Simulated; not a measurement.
An input meant for GaO₂H (charge 0, singlet).

```yaml
crystal:
  periodic: [true, true, true]
  atoms:
    - {symbol: Ga, position_ang: [-0.532276, -0.182251, 0.209888]}
    - {symbol: O, position_ang: [-2.125758, -0.352500, 0.615026]}
    - {symbol: O, position_ang: [1.185545, -0.116625, -0.158715]}
    - {symbol: H, position_ang: [1.472489, 0.651376, -0.666199]}
basis:
  gaussian: {orbitals: "6-31G*"}
magnetization: {spin_polarized: true, initial_magnetization: 0}
hamiltonian: {xc: {name: HF}, pseudopotentials: {relativity: none}}
correlation: {method: ccsd, electrons: all}
accuracy: high
scf: {omitted_lower_state_checks: [starts]}
```

```sh
$ dft run in.yaml --threads 4 --pin off --events-out ev --progress --plain --max-ram 3916MiB
```

Output, abridged:

```
Error: YAML parse error: error: line 2 column 3: crystal: missing field `lattice` (a structure is typed as `lattice` and `atoms`, a molecule's as `atoms` in Å alone, or read from a run's directory, `checkpoint`)
 --> <input>:2:3
1 | crystal:
2 |   periodic: [true, true, true]
3 |   atoms:
4 |     - {symbol: Ga, position_ang: [-0.532276, -0.182251, 0.209888]}
```

In this input the species is marked periodic without a cell. The input was rejected before any iteration.

Timing: the calculation behind this (4 atoms in its input) lasted 0.05 s of wall time on 4 threads of Arm Neoverse V1. The host was shared with other jobs. The program was a development build.
